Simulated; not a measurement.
`CC[NH][AlH2]` and `CC[NH][GeH3]` differ in one atom or group.

PBE0-D4/def2-TZVP geometries, multiplicity 1. Each molecule was computed in one conformer, which needn't be the lowest.

Scalar relativity is left out up to krypton.

```tsv
property	`CC[NH][AlH2]`
HOMO–LUMO gap (ωB97M-V/def2-TZVPP) / eV	10.14
HOMO–LUMO gap (PBE0/def2-TZVPP) / eV	6.22
LUMO energy (B3LYP/def2-TZVPP) / eV	-0.88
LUMO energy (ωB97M-V/def2-TZVPP) / eV	0.91
HOMO energy (B3LYP/def2-TZVPP) / eV	-6.68
LUMO energy (PBE0/def2-TZVPP) / eV	-0.68
```

(1) What does the change do to each property? (An estimate is asked.)

Results:

(1) Computed: 
```tsv
property	`CC[NH][GeH3]`	shift
HOMO–LUMO gap (ωB97M-V/def2-TZVPP) / eV	11.17	1.03
HOMO–LUMO gap (PBE0/def2-TZVPP) / eV	7.25	1.03
LUMO energy (B3LYP/def2-TZVPP) / eV	0.32	1.20
LUMO energy (ωB97M-V/def2-TZVPP) / eV	2.18	1.27
HOMO energy (B3LYP/def2-TZVPP) / eV	-6.44	0.24
LUMO energy (PBE0/def2-TZVPP) / eV	0.60	1.28
```

With PBE0 the HOMO rises by 0.24 eV and the LUMO rises by 1.28 eV, so the gap widens by about 1.04 eV. PBE moves the HOMO by 0.37 eV and ωB97M-V by 0.24 eV. The zero-point energy changes by 25.1 kJ/mol with +3 modes.

B3LYP here is the variant with VWN-RPA as its local correlation; programs differ in this.

Positive LUMOs are unbound, so they and the gaps depend on the basis.

Wall-clock times of runs on species here (12 to 13 atoms): PBE0-D4/def2-TZVPP single point (2 runs), 4.5 to 4.8 s each on 2 threads; PBE0-D4/def2-TZVP vibrational analysis (2 runs), 75 s to 3.7 min each on 2 threads, plus one NVIDIA H100 GPU for one of the runs. They ran on AMD EPYC 7R13 or Arm Neoverse V1. The hosts and some GPUs were shared, so the times are rough. The program was a development build.
